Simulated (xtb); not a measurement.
H4Sn, charge +1, doublet, geometry from GFN2-xTB (such geometries of metal compounds can be far from the true shape) (a state made from the parent by changing its charge; the spin is typed, not shown lowest).

Input for xtb:
```
$ xtb mol.xyz --gfn 2 --chrg 1 --uhf 1 --gbsa water --json

# file mol.xyz
5

Sn    -0.00000000     0.00000000     0.00000000
H     -0.83556149     1.27089269    -0.83469882
H     -0.20930557    -1.21031996    -1.22530410
H     -0.18607163    -1.06230516     1.35902114
H      1.23093869     1.00173242     0.70098178
```

### Question
What does this run give for the total energy, partial charges in atom order?

### Answer

The total energy comes out as -3.650215 Ha and the partial charges in atom order comes out as Sn1 0.07, H2 0.23, H3 0.23, H4 0.23, H5 0.23.
